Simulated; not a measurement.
Reactions of `[O]=[Mo]([OH])([F])([Cl])[Cl]`.

Calculated with an electronic-structure code (gas phase, PBE0-D4/def2-TZVP geometries, no zero-point term in ΔE). CBS: MP2 limit from def2 TZ/QZ plus the TZ coupled-cluster correction, frozen cores. This one scheme is used for every species. DFT in def2-TZVPP. def2 core potentials past Kr. For Ge, Mo outer-core shells are correlated without core-valence functions, which leaves a few kJ/mol of doubt a bond. Scalar relativity is left out up to krypton. One conformer a species, not always the lowest.

```
                                                                                             reaction  ωB97M-V (kJ/mol)  MP2/CBS(def2) (kJ/mol)  CCSD/CBS(def2) (kJ/mol)  CCSD(T)/CBS(def2) (kJ/mol)
      `[O]=[Mo]([OH])([F])([Cl])[Cl]` + `COC(C)(F)F` → `[O]=[Mo]([OH])([F])([F])[Cl]` + `COC(C)(F)Cl`                14                      28                       20                          20
                 `[O]=[Mo]([OH])([F])([Cl])[Cl]` + `ClBCl` → `[O]=[Mo]([F])([Cl])([Cl])[Cl]` + `OBCl`               -64                     -80                      -67                         -69
            `[O]=[Mo]([OH])([F])([Cl])[Cl]` + `COB(F)F` → `C[O][Mo](=[O])([OH])([Cl])[Cl]` + `FB(F)F`               -23                     -46                      -31                         -37
`[O]=[Mo]([OH])([F])([Cl])[Cl]` + `[NH2][Ge][OH]` → `[O]=[Mo]([OH])([OH])([Cl])[Cl]` + `[NH2][Ge][F]`               -35                     -43                      -39                         -41
```

Largest T1 diagnostic: 0.024, for `[O]=[Mo]([OH])([OH])([Cl])[Cl]`.

Wall times of runs on species here (4 to 12 atoms): PBE0-D4/def2-TZVPP single point (13 runs), 0.35 to 17 s each on 2 to 4 threads, plus one NVIDIA H100 GPU for one of the runs; PBE0-D4/def2-TZVP vibrational analysis (11 runs), 5.5 s to 8.4 min each on 2 to 4 threads, plus one NVIDIA H100 GPU for one of the runs. They ran on various AMD EPYC, Arm Neoverse and Intel Xeon processors (where recorded). Some hosts and some GPUs were shared, and the program was a development build.
